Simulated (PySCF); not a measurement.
## What each rung costs, and what it gives

Saddle point of CH5BFN, singlet (CH₅BFN ([CH3][B]([NH2])[F]) → CH₂BF ([CH2][B][F]) + NH₃ (still joined by a long B–N bond); bonds formed: N2–H4; bonds broken: C3–H4; bonds weakened to dative contacts: B1–N2), PBE0-D4/def2-TZVP structure:

B1  (-0.220, 0.393, 0.534)
N2  (1.194, 0.055, -0.025)
C3  (-1.194, -0.200, -0.376)
H4  (0.255, -0.772, -0.332)
F5  (-0.294, 0.792, 1.806)
H6  (1.627, 0.671, -0.699)
H7  (1.868, -0.291, 0.642)
H8  (-1.016, -0.230, -1.450)
H9  (-2.219, -0.419, -0.099)
(Å)

Barriers are electronic and count from the start structure reached by relaxing down the imaginary mode.

Program: PySCF 2.14 with density fitting (its default auxiliary sets; JK sets also for MP2 and CCSD(T)). Basis: as named in each row. Cores are frozen in the correlated methods. B3LYP uses VWN-RPA correlation. Extrapolation: Hartree–Fock as exp(−7.88 √X), correlation as X^−2.97.

Times are rough, for one single point on 4 threads of a shared host (Oxide Virtual Turin-like).

The estimate by CCSD(T) at an estimated basis limit (MP2 extrapolated from triple and quadruple zeta, plus CCSD(T) − MP2 in triple zeta) is 342.7 kJ/mol.

```json
{"method": "HF", "basis": "STO-3G", "time (s)": "2", "barrier (kJ/mol)": "545.6", "method less estimate": "203.0"}
{"method": "B3LYP-D4", "basis": "6-31G", "time (s)": "5", "barrier (kJ/mol)": "358.7", "method less estimate": "16.1"}
{"method": "MP2", "basis": "def2-QZVPP", "time (s)": "5", "barrier (kJ/mol)": "338.4", "method less estimate": "-4.3"}
{"method": "PBE0-D4", "basis": "def2-SVP", "time (s)": "6", "barrier (kJ/mol)": "329.0", "method less estimate": "-13.7"}
{"method": "PBE-D4", "basis": "def2-SVP", "time (s)": "6", "barrier (kJ/mol)": "306.1", "method less estimate": "-36.5"}
{"method": "SPW92", "basis": "def2-TZVPP", "time (s)": "9", "barrier (kJ/mol)": "291.1", "method less estimate": "-51.6"}
{"method": "PBE0-D4", "basis": "def2-TZVPP", "time (s)": "10", "barrier (kJ/mol)": "329.2", "method less estimate": "-13.4"}
{"method": "BHLYP-D4", "basis": "def2-TZVPP", "time (s)": "10", "barrier (kJ/mol)": "364.2", "method less estimate": "21.6"}
{"method": "B3LYP-D4", "basis": "def2-TZVPP", "time (s)": "10", "barrier (kJ/mol)": "339.9", "method less estimate": "-2.8"}
{"method": "PBE-D4", "basis": "def2-TZVPP", "time (s)": "12", "barrier (kJ/mol)": "309.0", "method less estimate": "-33.7"}
{"method": "CCSD(T)", "basis": "def2-SVP", "time (s)": "15", "barrier (kJ/mol)": "353.2", "method less estimate": "10.5"}
{"method": "r2SCAN-D4", "basis": "def2-TZVPP", "time (s)": "21", "barrier (kJ/mol)": "327.7", "method less estimate": "-15.0"}
{"method": "CCSD(T)", "basis": "def2-TZVPP", "time (s)": "240", "barrier (kJ/mol)": "345.0", "method less estimate": "2.4"}
{"method": "wB97M-V", "basis": "def2-TZVPP", "time (s)": "350", "barrier (kJ/mol)": "339.4", "method less estimate": "-3.3"}
```

All methods are single points on the PBE0-D4 structures.

No T1 diagnostic of these runs exceeds 0.013.

Labels in which every atom is bracketed show which atoms are joined, not bond orders.
